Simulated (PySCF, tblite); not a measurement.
Isomers of C7H15OP. Method: GFN2-xTB as coded in tblite; computed harmonic values from a numerical Hessian at the method's own geometry, unscaled. Errors from tens to a few hundred cm⁻¹ against measured bands are possible. Modes of hydrogen on phosphorus can be 10 to 20 % off. One conformer each.

Electronic energies: PBE0/pcSseg-1 single points on the GFN2-xTB geometries (PySCF, gas phase).

```csv
SMILES,"electronic energy, lowest = 0 (kJ/mol)"
CC(C)(C)[C@@H]1CC[P@@H]1=O,65.8
CCC(C)(C)P1(=O)CC1,109.0
CC[P@H](=O)C1CCCC1,12.5
CC(=O)P(C)C(C)(C)C,66.2
CC(C)[C@@H]1CC[P@@H](=O)C1,0.0
C=C[P@@](C)(=O)C(C)(C)C,45.1
CCP(=O)(CC)C1CC1,47.8
```

Q: How do GFN2-xTB zero-point energies change the relative energies?

A: 
```tsv
SMILES	ZPE (kJ/mol)	of it from modes above 1550 cm⁻¹	electronic (kJ/mol)	with ZPE, lowest = 0 (kJ/mol)	lowest mode (cm⁻¹)	rings
CC(C)[C@@H]1CC[P@@H](=O)C1	545.7	264.5	0.0	0.0	32	1
CC[P@H](=O)C1CCCC1	545.9	263.5	12.5	12.7	51	1
C=C[P@@](C)(=O)C(C)(C)C	533.4	281.9	45.1	32.8	31	0
CCP(=O)(CC)C1CC1	539.9	271.4	47.8	42.0	34	1
CC(C)(C)[C@@H]1CC[P@@H]1=O	541.8	265.8	65.8	61.9	60	1
CC(=O)P(C)C(C)(C)C	535.6	281.2	66.2	56.1	36	0
CCC(C)(C)P1(=O)CC1	540.7	271.5	109.0	104.0	59	1
```

The zero-point energies span 12.5 kJ/mol, from `C=C[P@@](C)(=O)C(C)(C)C` to `CC[P@H](=O)C1CCCC1`. The lowest isomer stays, but the order above it changes.

Q: And how do the electronic energies of GFN2-xTB itself compare?

A: `CC(C)[C@@H]1CC[P@@H](=O)C1` 2.9; `CC[P@H](=O)C1CCCC1` 0.0; `C=C[P@@](C)(=O)C(C)(C)C` 110.5; `CCP(=O)(CC)C1CC1` 93.3; `CC(C)(C)[C@@H]1CC[P@@H]1=O` 61.9; `CC(=O)P(C)C(C)(C)C` 222.1; `CCC(C)(C)P1(=O)CC1` 149.3 kJ/mol, lowest = 0. Against the energies above, taken from the same isomer `CC(C)[C@@H]1CC[P@@H](=O)C1`, the largest difference is 153.0 kJ/mol.

Q: What do entropy and thermal enthalpy add at 298.15 K and 1 bar (rigid rotor, harmonic oscillator, one conformer each)?

A: 
```tsv
SMILES	point group	symmetry number	S (J/(mol K))	H − H(0) (kJ/mol)	ZPE + H − H(0) − TS (kJ/mol)
CC(C)[C@@H]1CC[P@@H](=O)C1	C1	1	421.1	30.04	450.2
CC[P@H](=O)C1CCCC1	C1	1	428.1	30.48	448.7
C=C[P@@](C)(=O)C(C)(C)C	C1	1	457.2	36.13	433.2
CCP(=O)(CC)C1CC1	C1	1	455.5	34.22	438.3
CC(C)(C)[C@@H]1CC[P@@H]1=O	C1	1	422.7	31.34	447.2
CC(=O)P(C)C(C)(C)C	C1	1	456.1	36.05	435.6
CCC(C)(C)P1(=O)CC1	C1	1	432.1	33.16	445.1
```

Wall time of the runs with 24 atoms in the input, where recorded: PBE0/pcSseg-1 NMR shielding in PySCF (7 runs), 48 s to 2.9 min each. They ran on one thread of Arm Neoverse V1 or Arm Neoverse V2 (where recorded). Each time covers all that its run computed. Some hosts were shared, so the times are rough.
